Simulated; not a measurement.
A set of 12 reactions (substitution), with CCSD(T)/CBS values in kJ/mol:

```csv
reaction,ΔE
`[CH3][GeH2][C]#CF` + `C[NH][AlH][F]` → `C[N](C)[AlH][F]` + `FC#[C][GeH3]`,63.8
`B[CH2][AlH][CH3]` + `[OH][W]([OH])([OH])([OH])=[S]` → `C[O][W]([OH])([OH])([OH])=[S]` + `B[CH2][AlH2]`,81.2
`CCCCCCCS` + `Sc1ccccc1` → `CCSc1ccccc1` + `CCCCCS`,-4.1
`O=C(/C=C(\O)c1ccccc1)C(F)(F)F` + HCl → `Clc1ccccc1` + `O=C(/C=C/O)C(F)(F)F`,31.7
`C[CH2][AlH][TeH]` + `CSC(O)=S` → `COC(=S)SC` + `[CH3][AlH][TeH]`,30.2
`O=CC(F)BF` + NH₃ → `NC=O` + `FBCF`,-47.8
`CC(C)[TeH]` + `[OH][GaH][SH]` → `C[O][GaH][SH]` + `CC[TeH]`,67.7
`CC1BO1` + `[NH2][Al]([OH])[SH]` → `C[NH][Al]([OH])[SH]` + `B1CO1`,57.1
`C[NH][AlH][NH2]` + `[CH3][Ge]([OH])([OH])[OH]` → `C[O][Ge]([CH3])([OH])[OH]` + `[NH2][AlH][NH2]`,13.1
`C[CH](C)[Mg][OH]` + `CCN` → `CCNC` + `C[CH2][Mg][OH]`,16.0
`[CH3][Al]([F])[NH][SiH3]` + `NBF` → `CNBF` + `[F][AlH][NH][SiH3]`,82.2
`C/N=C(/C)Cl` + `C[NH][AlH2]` → `CC1=[N+](C)[AlH2-][N]1C` + HCl,-119.6
```

Computed with an electronic-structure code on PBE0-D4/def2-TZVP structures; ΔE is electronic, products minus reactants. CCSD(T)/CBS is the MP2 limit (def2-TZVPP, def2-QZVPP) plus CCSD(T) − MP2 in def2-TZVPP, frozen cores. This one scheme is used for every species. Double bonds are as drawn, so ΔE can hold a change between cis and trans. Functionals use def2-TZVPP. B3LYP here is the variant with VWN-RPA as its local correlation; programs differ in this. def2 core potentials past Kr. For Ga, Ge, Mg, Te, W outer-core shells are correlated without core-valence functions, which leaves a few kJ/mol of doubt a bond. Scalar relativity is left out up to krypton. Each species was taken in one conformer, which may not be the lowest.

Problem. Give the mean, mean absolute and largest difference (level minus CCSD(T)/CBS, kJ/mol) for: PBE0-D4, B3LYP-D4, ωB97X-V, PBE0, B3LYP, HF/def2-TZVPP, MP2/def2-TZVPP, SCS-MP2/def2-TZVPP, CCSD/def2-TZVPP, CCSD(T)/def2-TZVPP, HF/def2-QZVPP, MP2/def2-QZVPP, SCS-MP2/def2-QZVPP, MP2/CBS(def2). (An estimate is asked.)

Solution. The calculation gave: 
```json
{"level": "PBE0-D4", "mean": "-3.3", "mean absolute": "3.6", "largest": "-12.6"}
{"level": "B3LYP-D4", "mean": "-4.8", "mean absolute": "5.6", "largest": "-12.1"}
{"level": "ωB97X-V", "mean": "-4.9", "mean absolute": "5.1", "largest": "-8.4"}
{"level": "PBE0", "mean": "-3.2", "mean absolute": "4.1", "largest": "-14.9"}
{"level": "B3LYP", "mean": "-4.5", "mean absolute": "7.8", "largest": "18.1"}
{"level": "HF/def2-TZVPP", "mean": "-7.9", "mean absolute": "9.4", "largest": "-18.9"}
{"level": "MP2/def2-TZVPP", "mean": "0.4", "mean absolute": "2.4", "largest": "5.7"}
{"level": "SCS-MP2/def2-TZVPP", "mean": "-2.0", "mean absolute": "2.3", "largest": "-7.3"}
{"level": "CCSD/def2-TZVPP", "mean": "-1.6", "mean absolute": "2.4", "largest": "-4.8"}
{"level": "CCSD(T)/def2-TZVPP", "mean": "-1.3", "mean absolute": "2.1", "largest": "-5.4"}
{"level": "HF/def2-QZVPP", "mean": "-8.1", "mean absolute": "9.6", "largest": "-18.8"}
{"level": "MP2/def2-QZVPP", "mean": "1.1", "mean absolute": "2.9", "largest": "7.3"}
{"level": "SCS-MP2/def2-QZVPP", "mean": "-1.2", "mean absolute": "1.8", "largest": "-4.0"}
{"level": "MP2/CBS(def2)", "mean": "1.7", "mean absolute": "3.4", "largest": "8.6"}
```

The largest T1 diagnostic in the set is 0.022, for `[OH][W]([OH])([OH])([OH])=[S]` (customary mark 0.02).

CCSD(T)/CBS is a level of theory with its own doubt, and the functionals carry their triple-zeta basis error, so these figures describe this set and don't rank the functionals.

Wall times of runs on species here (2 to 24 atoms): PBE0-D4/def2-TZVPP single point (47 runs), 0.2 to 20 s each on 2 to 11 threads, plus one NVIDIA H100 GPU for 12 of the runs; B3LYP-D4/def2-TZVPP single point (47 runs), 0.25 to 22 s each on 2 to 11 threads, plus one NVIDIA H100 GPU for 12 of the runs; CCSD(T)/def2-QZVPP single point (5 runs), 0.95 s to 8.8 min each on 2 to 4 threads, plus one NVIDIA H100 GPU for one of the runs; MP2/def2-QZVPP single point (41 runs), 4.2 to 42 s each on 2 to 11 threads, plus one NVIDIA H100 GPU for 12 of the runs; CCSD(T)/def2-TZVPP single point (47 runs), 0.25 s to 6.9 min each on 2 to 11 threads, plus one NVIDIA H100 GPU for 13 of the runs; PBE0-D4/def2-TZVP vibrational analysis (36 runs), 1.5 s to 10 min each on 2 to 4 threads, plus one NVIDIA H100 GPU for 5 of the runs. They ran on various AMD EPYC, Arm Neoverse and Intel Xeon processors (where recorded). Some hosts and some GPUs were shared, so the times are rough. The program was a development build.
